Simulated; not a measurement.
The numbers below are computed, except where a source is named.
Problem. Valence configurations of Cf III (all share [Rn]). Code: a radial shooting solver on a logarithmic mesh with Libxc functionals. Model: non-relativistic Kohn-Sham, SCAN, spin-polarised, spherical densities, point nucleus; open shells are filled with parallel spins first (spin-orbit coupling, left out, can overturn this in heavy ions); meta-GGA in the generalised Kohn-Sham scheme; relativity is left out, which matters for an element this heavy. Order these by energy: 5f9 7p1; 5f9 6d1; 5f10; 5f8 6d2; 5f8 6d1 7p1; 5f7.5 6d0.5 7p2; 5f9.5 6d0.5.

Solution. From the lowest, in eV above it: 5f10 0.000; 5f9.5 6d0.5 4.923; 5f9 6d1 10.433; 5f9 7p1 16.630; 5f8 6d2 23.280; 5f8 6d1 7p1 30.808; 5f7.5 6d0.5 7p2 47.890. NIST lists [Rn] 5f10 as the ground configuration; this level of theory agrees among the configurations tried. The energies are those of spherical high-spin densities, not of single terms. No valid solution was reached for [Rn] 5f9.5 7s0.5; [Rn] 5f9 7s1; [Rn] 5f8 6d1 7s1. Relativity is left out, which favours d and f over s occupation in heavy atoms.

Timing: 10 timed runs behind this (3 unconverged or failed) lasted 0.18 to 3.1 s of wall time each (median 0.3 s), on one thread (processor not recorded).
